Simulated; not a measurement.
Conformer energy: PBE against PBE0 for 9 period-4 main-group species (kcal/mol; each level at its own relaxed geometries; where no basis is named, def2-TZVP; DFT functionals carry a dispersion term only where D3 is named).

| species | quantity | PBE |
|---|---|---|
| GeF2(OH)2, singlet | [OH][Ge]([OH])([F])[F] (C1) above [OH][Ge]([OH])([F])[F] (C2) [another conformation, H–O–Ge–O torsions 28/162° against 152°] | 0.3 |
| Ge2H10Si2 (SMILES [GeH3][SiH2][SiH2][GeH3]), singlet | [GeH3][SiH2][SiH2][GeH3] (C2) above [GeH3][SiH2][SiH2][GeH3] (C2h) [another conformation, Ge–Si–Si–Ge torsions 61° against 180°] | 0.2 |
| Ge2H6O2 (SMILES [OH][GeH2][GeH2][OH]), singlet | [OH][GeH2][GeH2][OH] (C1) above [OH][GeH2][GeH2][OH] (C1) [sorted bond angles differing by up to 8°; O–Ge–Ge–O torsions 170° against 9°] | 1.3 |
| Ga(OH)3, singlet | [OH][Ga]([OH])[OH] (Cs) above [OH][Ga]([OH])[OH] (C3h) [another conformation or arrangement] | 1.6 |
| GeH2(OH)2, singlet | [OH][GeH2][OH] (C1) above [OH][GeH2][OH] (C2) [another conformation, H–O–Ge–O torsions 60/102° against 63°] | 1.3 |
| GeCl2(OH)2, singlet | [OH][Ge]([OH])([Cl])[Cl] (C1) above [OH][Ge]([OH])([Cl])[Cl] (C2) [another conformation, H–O–Ge–O torsions 35/161° against 153°] | 0.3 |
| GaCl(OH)2, singlet | [OH][Ga]([OH])[Cl] (Cs) above [OH][Ga]([OH])[Cl] (C2v) [another conformation, H–O–Ga–O torsions 0/180° against 180°] | 0.2 |
| Ga2H4O2 (SMILES [OH][GaH][O][GaH2]), singlet | [OH][GaH][O][GaH2] (C1) above [OH][GaH][O][GaH2] (Cs) [another conformation, Ga–O–Ga–O torsions 20° against 180°] | 0.5 |
| GeO(OH)2, singlet | [O]=[Ge]([OH])[OH] (Cs) above [O]=[Ge]([OH])[OH] (C2v) [another conformation or arrangement] | 0.4 |

Q: In which direction, and by how much, should these PBE values differ from PBE0?

A: Over these rows PBE lies above PBE0 in 5 and below it in 1. Mean signed difference +0.06 kcal/mol (median +0.08), mean absolute 0.10 kcal/mol. Range: -0.2 (Ga(OH)3, singlet) to +0.2 (Ga2H4O2 (SMILES [OH][GaH][O][GaH2]), singlet); nearest: Ge2H10Si2 (SMILES [GeH3][SiH2][SiH2][GeH3]), singlet; GeH2(OH)2, singlet; GeO(OH)2, singlet.

| species | quantity | PBE | PBE0 | PBE − PBE0 |
|---|---|---|---|---|
| GeF2(OH)2, singlet | [OH][Ge]([OH])([F])[F] (C1) above [OH][Ge]([OH])([F])[F] (C2) [another conformation, H–O–Ge–O torsions 28/162° against 152°] | 0.3 | 0.2 | +0.1 |
| Ge2H10Si2 (SMILES [GeH3][SiH2][SiH2][GeH3]), singlet | [GeH3][SiH2][SiH2][GeH3] (C2) above [GeH3][SiH2][SiH2][GeH3] (C2h) [another conformation, Ge–Si–Si–Ge torsions 61° against 180°] | 0.2 | 0.2 | 0.0 |
| Ge2H6O2 (SMILES [OH][GeH2][GeH2][OH]), singlet | [OH][GeH2][GeH2][OH] (C1) above [OH][GeH2][GeH2][OH] (C1) [sorted bond angles differing by up to 8°; O–Ge–Ge–O torsions 170° against 9°] | 1.3 | 1.3 | +0.1 |
| Ga(OH)3, singlet | [OH][Ga]([OH])[OH] (Cs) above [OH][Ga]([OH])[OH] (C3h) [another conformation or arrangement] | 1.6 | 1.8 | -0.2 |
| GeH2(OH)2, singlet | [OH][GeH2][OH] (C1) above [OH][GeH2][OH] (C2) [another conformation, H–O–Ge–O torsions 60/102° against 63°] | 1.3 | 1.3 | 0.0 |
| GeCl2(OH)2, singlet | [OH][Ge]([OH])([Cl])[Cl] (C1) above [OH][Ge]([OH])([Cl])[Cl] (C2) [another conformation, H–O–Ge–O torsions 35/161° against 153°] | 0.3 | 0.2 | +0.1 |
| GaCl(OH)2, singlet | [OH][Ga]([OH])[Cl] (Cs) above [OH][Ga]([OH])[Cl] (C2v) [another conformation, H–O–Ga–O torsions 0/180° against 180°] | 0.2 | 0.1 | +0.1 |
| Ga2H4O2 (SMILES [OH][GaH][O][GaH2]), singlet | [OH][GaH][O][GaH2] (C1) above [OH][GaH][O][GaH2] (Cs) [another conformation, Ga–O–Ga–O torsions 20° against 180°] | 0.5 | 0.3 | +0.2 |
| GeO(OH)2, singlet | [O]=[Ge]([OH])[OH] (Cs) above [O]=[Ge]([OH])[OH] (C2v) [another conformation or arrangement] | 0.4 | 0.4 | 0.0 |

Energies are electronic, between relaxed structures, without zero-point terms. PBE0 is itself an approximate functional, so these are differences between two approximations. How the rows were picked: each rests on the lowest structure that PBE0 found for a species, and only if it has the bonds drawn (isomer and cluster sets apart). 18 such values of this class stand on points that pass the checks (modes over 15 cm⁻¹, clear bonding, no singlet with degenerate open orbitals and, where defined, T1 under 0.022 for singlets or 0.03 for open shells and <S²> within 0.1 of the pure value); species with a large T1 in CCSD(T) are not taken. For 16 of them PBE reaches like points (same bonds, angles within 12°, torsions within 30°, angle sums at three-coordinate atoms within 8°) that pass too; the other 2 are left out, so the spread may be understated. These 9, one a species, are a random draw from those not tabulated elsewhere. Differences are taken before rounding.
